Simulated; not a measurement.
Values are calculated unless marked as measured or tabulated.
All-electron atom: Cm63+ in [Ar] 3d10 4s2 4p3.

Code: a radial shooting solver on a logarithmic mesh with Libxc functionals. Model: scalar-relativistic Kohn-Sham, LB94 model potential, spin-polarised, spherical densities, finite nucleus; open shells are filled with parallel spins first (spin-orbit coupling, left out, can overturn this in heavy ions); Fermi nuclear charge, rms radius 5.8153 fm.

Energy parts (Ry):
part                    energy
kinetic             67861.9782
electron-nucleus  -131647.1122
Hartree              8915.4767
(The LB94 potential has no energy functional, so no total or exchange-correlation energy is given.)

Orbitals (lengths in bohr, moments of r in powers of bohr; <r^-3> diverges for s and p1/2; r(90%) holds 90 % of the orbital's charge):
orbital  occ.  eigenvalue (Ry)  <r^-3>  r(90%)
1s up       1        -9776.948       -  0.0238
1s down     1        -9776.916       -  0.0238
2s up       1        -2091.326       -  0.0838
2s down     1        -2091.102       -  0.0838
2p up       3        -1763.988   57600  0.0826
2p down     3        -1763.682   57590  0.0826
3s up       1        -735.6397       -   0.200
3s down     1        -735.4998       -   0.200
3p up       3        -644.6435   14770   0.210
3p down     3        -644.5538   14750   0.210
3d up       5        -573.5776    1589   0.196
3d down     5        -573.4897    1587   0.196
4s up       1        -360.2053       -   0.383
4s down     1        -359.9440       -   0.382
4p up       3        -326.2182    5262   0.404
4p down     0        -325.7935    5322   0.404

The highest occupied level is 4p up at -4438.4 eV. The density falls to 0.001 e/bohr^3 at r = 0.73 bohr. Summed over all electrons, <r^2> = 0.8333 bohr^2, which gives a Langevin (diamagnetic) susceptibility term of -0.66 x 10^-6 cm^3/mol. For comparison, the ionisation energy in NIST's Atomic Spectra Database is 4317 eV (theoretical). In exact Kohn-Sham theory the highest level is minus the ionisation energy, but local and semilocal functionals leave it too shallow, through self-interaction and a potential that decays too fast; potentials with the right tail come closer.

Cost: the calculation behind this took 0.15 s (wall time) on one thread (processor not recorded).
